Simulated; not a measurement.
`C[SiH2][CH2][SbH2]` + H₂ → `[SiH3][CH2][SbH2]` + CH₄ at 700 K and 1 bar (hydrogenolysis of the Si–C bond).

Gas-phase electronic energies from the program, PBE0-D4/def2-TZVP geometries. CCSD(T)/CBS is the MP2 limit (def2-TZVPP, def2-QZVPP) plus CCSD(T) − MP2 in def2-TZVPP, frozen cores. This one scheme is used for every species. def2 core potentials past Kr. For Sb outer-core shells are correlated without core-valence functions, which leaves a few kJ/mol of doubt a bond. One conformer a species, not always the lowest.

| species | CCSD(T)/CBS energy (Eh) | H − E (kJ/mol) | S (J/(mol·K)) |
| --- | --- | --- | --- |
| `C[SiH2][CH2][SbH2]` | -610.61454 | 339.2 | 521.0 |
| H₂ | -1.17544 | 46.8 | 155.3 |
| `[SiH3][CH2][SbH2]` | -571.33795 | 244.1 | 455.8 |
| CH₄ | -40.46206 | 145.9 | 224.0 |

H − E and S are ideal-gas, rigid-rotor, harmonic terms from PBE0-D4/def2-TZVP, for one conformer and one mirror image of each species. For small species the MP2-based limit differs from directly extrapolated CCSD(T) by up to some mEh (0.8 for H₂); such offsets cancel only in part. 1 Eh = 2625.50 kJ/mol, R = 8.31446 J/(mol·K).

**Question.** By hand: ΔE, ΔH, ΔS and ΔG.

**Answer.** ΔE = (-571.33795) + (-40.46206) − (-610.61454) − (-1.17544) = -0.01003 Eh = -26.3 kJ/mol. Δ(H − E) = 244.1 + 145.9 − 339.2 − 46.8 = 4.0, so ΔH = -22.3 kJ/mol. ΔS = 455.8 + 224.0 − 521.0 − 155.3 = 3.5 J/(mol·K). ΔG = -22.3 − 700 × (3.5)/1000 = -24.8 kJ/mol.

**Question.** By hand: the equilibrium constant, and the temperature at which ΔG would vanish if ΔH and ΔS stayed fixed.

**Answer.** log₁₀ K = −ΔG/(RT ln 10) = 1.9. ΔH and −TΔS have one sign here, so there is no such temperature. One of them is within its doubt of zero, so this could turn.

The number of gas molecules stays the same, so ΔS is small and ΔH decides. A doubt of 5 kJ/mol in ΔE shifts log₁₀ K by 0.4 here. Other conformers and mirror images would add mixing entropy, several J/(mol·K) or more a flexible species. Modes under 60 cm⁻¹, often nearly free rotors, make the harmonic entropy too high. These are equilibria of isolated gas molecules and say nothing of rates. Largest T1 diagnostic: 0.013 (customary marks: 0.02 for closed shells, 0.045 for open ones).

Wall-clock times of runs on species here (2 to 13 atoms): PBE0-D4/def2-TZVPP single point (4 runs), 0.05 to 4.5 s each on 2 to 4 threads; CCSD(T)/def2-QZVPP single point (2 runs), 0.15 to 4.8 s each on 2 threads; PBE0-D4/def2-TZVP relaxation (4 runs), 0.15 to 96 s each on 2 to 4 threads; MP2/def2-QZVPP single point (2 runs), 22 to 28 s each on 2 to 4 threads; PBE0-D4/def2-TZVP vibrational analysis (4 runs), 0.15 s to 3.2 min each on 2 to 4 threads; CCSD(T)/def2-TZVPP single point (4 runs), 0.1 s to 2.8 min each on 2 to 4 threads. They ran on Arm Neoverse V1 or Intel Xeon Platinum 8488C (where recorded). Some hosts were shared, so the times are rough. The program was a development build.
